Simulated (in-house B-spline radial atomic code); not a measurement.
Response and correlation along the 12-electron series, closed shell [Ne] 3s2; the second-order energy is extrapolated in partial waves. Computed with a B-spline radial code for spherical atoms: relativistic RPA and second-order many-body perturbation theory on Dirac-Hartree-Fock.

```tsv
ion	Z	dipole polarisability (bohr³)	quadrupole polarisability (bohr⁵)	ratio of RPA to uncoupled dipole	second order correlation energy (Eh)	C6 of two such ions (Eh bohr⁶)
Rf92+	104	0.00056193	1.723e-06	1.2655	-0.72051	4.7121e-06
Db93+	105	?	?	?	?	?
Sg94+	106	?	?	?	?	?
Bh95+	107	0.0004827	1.2975e-06	1.2789	-0.73669	3.5723e-06
Hs96+	108	0.00045939	1.1804e-06	1.284	-0.7427	3.2579e-06
```

(1) Fill in the row of Db93+.

(2) Fill in the row of Sg94+.

(3) How fast does the dipole polarisability fall along the series?

Answers

(1) dipole polarisability (bohr³): 0.00053381; quadrupole polarisability (bohr⁵): 1.5676e-06; ratio of RPA to uncoupled dipole: 1.2697; second order correlation energy (Eh): -0.72562; C6 of two such ions (Eh bohr⁶): 4.2959e-06.

(2) dipole polarisability (bohr³): 0.00050743; quadrupole polarisability (bohr⁵): 1.4262e-06; ratio of RPA to uncoupled dipole: 1.2741; second order correlation energy (Eh): -0.73101; C6 of two such ions (Eh bohr⁶): 3.9171e-06.

(3) From 0.0005619 to 0.0004594 bohr³; a fit of its logarithm against log Z from Z = 104 to 108 has slope -5.34.

Run times: 5 timed runs behind this took 0.6 to 0.9 s of wall time each (median 0.7 s), on one thread (processor not recorded).
